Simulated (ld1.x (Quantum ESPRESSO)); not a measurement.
## Which change was made? (Np, RRKJ)

neptunium (Np), norm-conserving RRKJ (Kleinman–Bylander form), made with ld1.x (Quantum ESPRESSO) 7.5 (LDA (PZ), scalar-relativistic). Core [Xe] 4f14 5d10, reference 5f4 6s2 6p6 6d0 7s0 7p0 (charge +3). Waves: 6p (bound): rc 2.10 bohr; 6d (bound, empty): rc 3.60 bohr; 5f (bound): rc 1.15 bohr; 6s (bound): rc 2.35 bohr. Local part: the s channel. Core correction: a·sin(br)/r model core, default radius (core density twice the valence density).

Cutoffs, loose and tight: the cutoffs (Ry, on a coarse ladder) from which the occupation-weighted sum of valence levels, in a spherical-Bessel basis at the reference potential, stays within 10 and 1 mRy of its value at 400 Ry. They do not see the model core or the augmentation charge, which bear on the density cutoff. Test errors are all-electron minus pseudo excitation energies from the reference, over the configurations 5f4 6s2 6p6 6d1 7s2 7p0; 5f4 6s2 6p6 6d1 7s1 7p0; 5f4 6s2 6p6 6d1 7s0 7p0; 5f3 6s2 6p6 6d2 7s1 7p0; 5f5 6s2 6p6 6d1 7s0 7p0; 5f4 6s2 6p6 6d2 7s1 7p0; 5f5 6s2 6p6 6d0 7s2 7p0 (two spin-polarised tests are not counted in the largest error); variants that change the core or the reference have their own tests. The largest error is taken over the tests solved by every variant that gives reliable tests at all, those not shown here included: 5f3 6s2 6p6 6d2 7s1 7p0; 5f4 6s2 6p6 6d1 7s0 7p0; 5f4 6s2 6p6 6d1 7s1 7p0; 5f5 6s2 6p6 6d0 7s2 7p0; 5f5 6s2 6p6 6d1 7s0 7p0.

The base gives: outcome: generated; cutoff, loose: 110 Ry; cutoff, tight: 160 Ry; bound ghosts: none; largest test error (meV): +2645.

On the changes marked as counting shells twice: ld1.x takes every shell without a wave as core, so the model core holds the marked electrons as well and exchange and correlation see them twice. This cancels in the reference configuration, but the file is broken for other ones, and its errors say nothing about a proper core correction.

Question: After one change the result is: outcome: generated, misses its reference levels by 1.52 eV; bound ghosts: not determined; largest test error (meV): no test is counted, since the test run did not reproduce the reference configuration. Which change was it?
A. type PAW; waves now 6s (bound): rcut 2.05, rcutus 2.35 bohr; 7s (bound): rcut 2.05, rcutus 2.35 bohr; 6p (bound): rc 2.10 bohr; 7p (bound): rc 2.10 bohr; 6d (bound): rcut 3.15, rcutus 3.60 bohr; 6d channel at -1.1 Ry: rcut 3.15, rcutus 3.60 bohr; 5f (bound): rcut 1.00, rcutus 1.15 bohr; 5f channel at -1.55 Ry: rcut 1.00, rcutus 1.15 bohr; local potential all-electron potential smoothed inside 2.90 bohr (lloc = -1); augmentation PSQ, inside the norm-conserving radii
B. wave 5f (bound): rc 1.15 bohr becomes 5f (bound): rc 1.62 bohr
C. non-relativistic
D. reference 5f4 6s2 6p6 6d1 7s2 7p0 (7s counted twice)
E. wave 6s (bound): rc 2.35 bohr becomes 6s (bound): rc 3.32 bohr

Answer: D. The others give: wave 6s (bound): rc 2.35 bohr becomes 6s (bound): rc 3.32 bohr → outcome: generated; cutoff, loose: 110 Ry; cutoff, tight: 160 Ry; bound ghosts: s (extra level of the local part); largest test error (meV): no test is counted, since the test run did not reproduce the reference configuration | wave 5f (bound): rc 1.15 bohr becomes 5f (bound): rc 1.62 bohr → outcome: generated; cutoff, loose: 80 Ry; cutoff, tight: 90 Ry; bound ghosts: none; largest test error (meV): +2675 | non-relativistic → outcome: failed: compute_phi: phi has nodes before r_c | type PAW; waves now 6s (bound): rcut 2.05, rcutus 2.35 bohr; 7s (bound): rcut 2.05, rcutus 2.35 bohr; 6p (bound): rc 2.10 bohr; 7p (bound): rc 2.10 bohr; 6d (bound): rcut 3.15, rcutus 3.60 bohr; 6d channel at -1.1 Ry: rcut 3.15, rcutus 3.60 bohr; 5f (bound): rcut 1.00, rcutus 1.15 bohr; 5f channel at -1.55 Ry: rcut 1.00, rcutus 1.15 bohr; local potential all-electron potential smoothed inside 2.90 bohr (lloc = -1); augmentation PSQ, inside the norm-conserving radii → outcome: failed: invmat: error in DGETRF.

Timing: 6 timed runs behind this (2 unconverged or failed) lasted 0.67 to 9.6 s of wall time each (median 6.5 s), on one thread (processor not recorded).
